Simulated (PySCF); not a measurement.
acetic acid (C₂H₄O₂), singlet, geometry from GFN2-xTB. Base run: HF/6-31G (PySCF).

PySCF was given this input:
```python
from pyscf import gto, scf

mol = gto.M(
    atom='''
C    -0.00315599    0.15499744    0.00211695
O     0.17039265    1.34242476    0.01690963
O    -1.22753391   -0.39207402    0.00355055
H    -1.90744240    0.29943580    0.01779441
C     1.07040744   -0.89412184   -0.01979608
H     2.04770176   -0.42261924   -0.02046975
H     0.96302272   -1.53432562    0.85236222
H     0.95033928   -1.51055050   -0.90729357
''',
    basis='6-31g',
    verbose=4,
)

mf = scf.RHF(mol)
mf.kernel()
mo_i, mo_e, stable_i, stable_e = mf.stability(internal=True, external=True, return_status=True, nroots=6, tol=1e-6)
print('internally stable:', stable_i, ' externally stable:', stable_e)
if not stable_e:
    umf = mf.to_uhf() if not hasattr(mf, 'xc') else mf.to_uks()
    umf.scf_summary = {}
    umf.kernel(umf.make_rdm1(mo_e, umf.mo_occ))
```

The bond that is stretched is that between atoms 7 and 5. A test that says stable can miss a lower solution.

Each row names what was changed in the base input (with any setting that the change needs).

| change | ΔE vs base (kcal/mol) | <S^2> | E after following the instability (Eh) | <S^2> there | HOMO-LUMO gap (eV) | stability test says |
|---|---|---|---|---|---|---|
| base | 0.000 | 0.000 | - | - | 17.01 | stable |
| bond × 1.25 | 20.21 | 0.000 | - | - | 16.39 | stable |
| bond × 1.5 | 53.72 | 0.000 | - | - | 14.83 | stable |
| bond × 1.8 | 92.5 | 0.000 | -227.57504 | 0.65 | 12.20 | external instability |
| bond × 2.2 | 135.1 | 0.000 | -227.56035 | 0.93 | 9.30 | external instability |
| bond × 3.0 | 190.5 | 0.000 | -227.55606 | 1.03 | 5.74 | external instability |

Where a bond breaks into two radicals, a solution with restricted orbitals usually stops being the lowest and lies too high; an unrestricted one lies lower at the price of spin contamination, which <S^2> shows.
